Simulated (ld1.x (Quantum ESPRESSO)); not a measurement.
What one change does to a pseudopotential (polonium, TM)

ld1.x (Quantum ESPRESSO) 7.5 input, shortened:

```
&input
   title='Po', zed=84., rel=1, dft='PBE', iswitch=3,
   config='[Xe] 4f14 5d10 6s2 6p4'
 /
 &inputp
   pseudotype=2, tm=.true., lloc=0,
   nlcc=.false.
 /
3
6P  2  1   4.00   0.00  1.75  1.75  0.0
5D  3  2  10.00   0.00  1.20  1.20  0.0
6S  1  0   2.00   0.00  1.85  1.85  0.0
 &test
   configts(1)='5d10 6s2 6p4'
 /
```

Change: wave 6s (bound): rc 1.85 bohr becomes 6s (bound): rc 2.42 bohr.

Cutoffs: the cutoffs (Ry, on a coarse ladder) from which the occupation-weighted sum of valence levels, in a spherical-Bessel basis at the reference potential, stays within 10 and 1 mRy of its value at 400 Ry; they do not see the model core or the augmentation charge, which bear on the density cutoff. Errors are all-electron minus pseudo energies relative to the spin-unpolarised reference configuration.

How do hardness, ghosts and transferability respond?

The potential gets neither clearly harder nor softer (100 Ry and 140 Ry → 100 Ry and 140 Ry); the d channel sets the loose cutoff, while the largest relative change is in s, which becomes softer; of the 7 tests that both files solve, the error grows in 5 and shrinks in 2 by more than 15 % and 0.3 meV (median size 1.5 → 11.9 meV); neither file shows a bound ghost.

```tsv
quantity	base	changed
cutoff, loose	100 Ry	100 Ry
cutoff, tight	140 Ry	140 Ry
loose cutoff by channel (10 mRy a level)	p 30 Ry, d 50 Ry, s 25 Ry	p 30 Ry, d 50 Ry, s 10 Ry
bound ghosts	none	none
error for 5d10 6s2 6p3, meV [ΔE 9.21 eV]	-1.9	-0.6
error for 5d10 6s2 6p2, meV [ΔE 26.20 eV]	-1.5	+5.9
error for 5d10 6s2 6p1, meV [ΔE 51.71 eV]	+0.9	+22
error for 5d10 6s1 6p4, meV [ΔE 21.36 eV]	+2.9	-4.2
error for 5d10 6s1 6p5, meV [ΔE 11.46 eV]	-0.5	-12
error for 5d9 6s2 6p5, meV [ΔE 29.35 eV]	-140	-91
error for 5d10 6s2 6p0, meV [ΔE 86.31 eV]	+1.0	+48
```

Of two timed runs behind this, the shorter took 2.8 s of wall time and the longer 4.3 s, on one thread (processor not recorded).
